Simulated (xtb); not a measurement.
The xtb input:
```
$ xtb mol.xyz --gfn 1 --alpb dmso --json

# file mol.xyz
26

C     -1.85250354    -0.75341260    -1.64491509
Si    -1.15751455    -0.19252911     0.04867828
C     -2.11542853     1.38464731     0.55933844
C     -1.59427803    -1.55639574     1.31949060
Si     1.15751455     0.19252911    -0.04867828
C      1.85250354     0.75341260     1.64491509
C      1.59427803     1.55639574    -1.31949060
C      2.11542853    -1.38464731    -0.55933844
H     -1.38122298    -1.67339640    -1.97770833
H     -1.67730056    -0.00252223    -2.40956825
H     -2.92336754    -0.93233716    -1.60300705
H     -3.18676964     1.20960247     0.60524631
H     -1.80050263     1.73611210     1.53735739
H     -1.94720648     2.19230528    -0.14678963
H     -2.66467346    -1.73677739     1.36677783
H     -1.11614133    -2.49769952     1.06540523
H     -1.26551507    -1.28301853     2.31769233
H      2.92336754     0.93233716     1.60300705
H      1.38122298     1.67339640     1.97770833
H      1.67730056     0.00252223     2.40956825
H      1.26551507     1.28301853    -2.31769233
H      1.11614133     2.49769952    -1.06540523
H      2.66467346     1.73677739    -1.36677783
H      1.80050263    -1.73611210    -1.53735739
H      1.94720648    -2.19230528     0.14678963
H      3.18676964    -1.20960247    -0.60524631
```

Task: What does this run give for the dipole moment, partial charges in atom order, total energy, HOMO-LUMO gap?

Result: 
dipole moment: 0.00 D
partial charges in atom order: C1 -0.21, Si2 0.18, C3 -0.21, C4 -0.21, Si5 0.18, C6 -0.21, C7 -0.21, C8 -0.21, H9 0.05, H10 0.05, H11 0.05, H12 0.05, H13 0.05, H14 0.05, H15 0.05, H16 0.05, H17 0.05, H18 0.05, H19 0.05, H20 0.05, H21 0.05, H22 0.05, H23 0.05, H24 0.05, H25 0.05, H26 0.05
total energy: -52.199169 Ry
HOMO-LUMO gap: 4.76 eV
